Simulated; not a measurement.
Consider the ligand exchange at a B–O bond: `CBOC(C)=O` + ethanol → `CBOCC` + acetic acid.

Computed with an electronic-structure code on PBE0-D4/def2-TZVP structures; ΔE is electronic, products minus reactants. CCSD(T)/CBS adds triple-zeta CCSD(T) − MP2 to the extrapolated MP2 energy (def2 sets, frozen cores). DFT in def2-TZVPP. HSE06 is defined as in plane-wave codes. One conformer a species, not always the lowest.

```tsv
level	ΔE (kJ/mol)	difference from CCSD(T)/CBS
PBE0-D4	-43.1	-3.1
HSE06-D4	-43.2	-3.2
BLYP	-43.8	-3.8
BHLYP	-40.0	0.0
CAM-B3LYP	-42.7	-2.7
LC-ωPBE	-43.0	-3.0
HF/def2-SVP	-39.5	0.5
MP2/def2-SVP	-48.9	-8.9
HF/def2-TZVPP	-35.8	4.2
CCSD/def2-TZVPP	-39.7	0.3
CCSD(T)/CBS	-40.0	0
```

Largest T1 diagnostic among the species: 0.015.

From BLYP to BHLYP (50 % exact exchange), in def2-TZVPP and without D4, ΔE moves by +3.9 kJ/mol. In def2-TZVPP, CCSD(T) changes the Hartree–Fock value by −4.8 kJ/mol (the triples alone add −0.9 kJ/mol) and MP2 changes it by −6.3 kJ/mol. At CCSD(T), def2-SVP lies −7.0 kJ/mol from the extrapolated value and def2-TZVPP −0.6 kJ/mol.

CCSD(T)/CBS has its own doubt, a few kJ/mol and more with outer-core shells, so smaller differences from it don't rank the levels.

Wall times of runs on species here (8 to 14 atoms): PBE0-D4/def2-TZVPP single point (4 runs), 1.1 to 4.7 s each; CCSD(T)/def2-TZVPP single point (4 runs), 15 s to 6.3 min each. They ran on 2 to 4 threads of Intel Xeon 6975P-C (where recorded). Some hosts were shared, so the times are rough. The program was a development build.
